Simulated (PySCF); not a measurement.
NICS in isomers of C7H9NSi.

NICS = −σ at a ghost point: NICS(0) at the centroid of the ring atoms, NICS(1) 1 Å to either side along the normal of their mean plane, zz for the tensor component along that normal. Level: GIAO PBE0/pcSseg-1 (PySCF, non-relativistic, gas phase) on the GFN2-xTB geometries, one conformer each. Atom numbers follow the mapped SMILES.

Question: Order these rings by mean NICS(1)zz, lowest (most negative) first (ppm).
A. ring C6–C7–C8–C9 in `[N:1]#[C:2][C:3]1=[CH:4][SiH2:5][C@H:6]2[CH2:7][C@@H:8]1[CH2:9]2`
B. ring C2–Si3–C4–C5 in `[H]/[N:9]=[CH:8]\[C:7]#[C:6][C:5]1=[CH:4][SiH2:3][C@H:2]1[CH3:1]`
C. ring C1–C2–C3–C4–N8–C9 in `[cH:1]1[cH:2][cH:3][c:4]([C@@H:5]2[CH2:6][SiH2:7]2)[n:8][cH:9]1`
D. ring N5–C6–C7–C8–C9 in `[CH3:1][C:2]#[C:3][SiH2:4][n:5]1[cH:6][cH:7][cH:8][cH:9]1`
E. ring C1–C2–C3–C7–C8–N9 in `[cH:1]1[cH:2][c:3]([SiH:4]2[CH2:5][CH2:6]2)[cH:7][cH:8][n:9]1`
F. ring Si3–C5–C6–C9 in `[CH:1]#[C:2][Si@:3]1([CH3:4])[CH2:5][C@H:6]([C:7]#[N:8])[CH2:9]1`

Answer: D (-29.8), E (-27.3), C (-24.7), A (0.9), B (2.9), F (5.1).

```csv
SMILES,ring,NICS(0),NICS(1),NICS(1)zz,HOMA,rms pucker (Å),ring atoms with four or more neighbours
CC#C[SiH2]n1cccc1,5-membered ring with N; formal bonds all aromatic,-13.0,-11.1,-29.8,0.84,0.00,0
c1cc([SiH]2CC2)ccn1,6-membered ring with N; formal bonds all aromatic,-6.2,-10.9,-27.3,0.99,0.00,0
c1ccc([C@@H]2C[SiH2]2)nc1,6-membered ring with N; formal bonds all aromatic,-6.3,-10.2,-24.7,0.99,0.00,0
N#CC1=C[SiH2][C@H]2C[C@@H]1C2,4-membered carbocycle; formal bonds all single,-0.9,-0.1,0.9,–,0.16,4
[H]/N=C\C#CC1=C[SiH2][C@H]1C,"4-membered ring with Si; formal bonds 1 double, 3 single",0.6,-2.4,2.9,–,0.00,2
C#C[Si@]1(C)C[C@H](C#N)C1,4-membered ring with Si; formal bonds all single,1.2,-0.5,5.1,–,0.01,4
```

NICS(0) gives another order. The isotropic NICS(1) gives another order. HOMA uses Krygowski's 1993 parameters; it is left out where a ring has a four-coordinate atom, a triple bond, no multiple bond or a kind of bond without parameters. NICS(1) and NICS(1)zz are means over the two faces.

Cost: 6 timed runs behind this (PBE0/pcSseg-1 NMR shielding; inputs of 18 atoms) took 48 s to 2.1 min of wall time each (median 71 s), on one thread of various Arm Neoverse and Intel Xeon processors. The machines were shared, so the times are rough.
